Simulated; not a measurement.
Reactions of `[F][Zn][O][SiH3]`.

Calculated with an electronic-structure code (gas phase, PBE0-D4/def2-TZVP geometries, no zero-point term in ΔE). CCSD(T)/CBS adds triple-zeta CCSD(T) − MP2 to the extrapolated MP2 energy (def2 sets, frozen cores). This one scheme is used for every species. Elements past krypton have def2 core potentials. For Ge, Sn outer-core shells are correlated without core-valence functions, which leaves a few kJ/mol of doubt a bond. Scalar relativity is left out up to krypton. One conformer a species, not always the lowest.

Question: Order these by ΔE at CCSD(T)/CBS, lowest first. (Best estimate.)
A. `[F][Zn][O][SiH3]` + `O=[CH][AlH][OH]` → `[OH][AlH][Zn][F]` + `O=CO[SiH3]`
B. `[F][Zn][O][SiH3]` + `OB(O)O` → `OB(O)[O][Zn][F]` + `O[SiH3]`
C. `[F][Zn][O][SiH3]` + `C#C` → `C#[C][Zn][F]` + `O[SiH3]`
D. `[F][Zn][O][SiH3]` + `[CH2]1[SiH2][GeH2]1` → `[F][Zn][GeH]1[CH2][SiH2]1` + `O[SiH3]`
E. `[F][Zn][O][SiH3]` + `COB(S)O[SiH3]` → `[SiH3]OB(S)O[SiH3]` + `C[O][Zn][F]`
F. `[F][Zn][O][SiH3]` + `C[O][Sn][S]C` → `C[S][Sn][O][SiH3]` + `C[O][Zn][F]`
G. `[F][Zn][O][SiH3]` + `C[SiH2][Al]([F])[F]` → `[F][Al]([F])[Zn][O][SiH3]` + `C[SiH2]F`

Answer: G (-29.8 kcal/mol), A (-11.0 kcal/mol), D (-6.8 kcal/mol), F (-0.3 kcal/mol), C (+1.9 kcal/mol), B (+5.3 kcal/mol), E (+9.3 kcal/mol).

Largest T1 diagnostic: 0.017, for `C[O][Zn][F]`.

Wall-clock times of runs on species here: PBE0-D4/def2-TZVP vibrational analysis (12 runs), 6 s to 2.6 min each. They ran on 2 to 4 threads of various AMD EPYC and Arm Neoverse processors (where recorded), plus one NVIDIA H100 GPU for 2 of the runs. Some shared hosts and GPUs; development build.
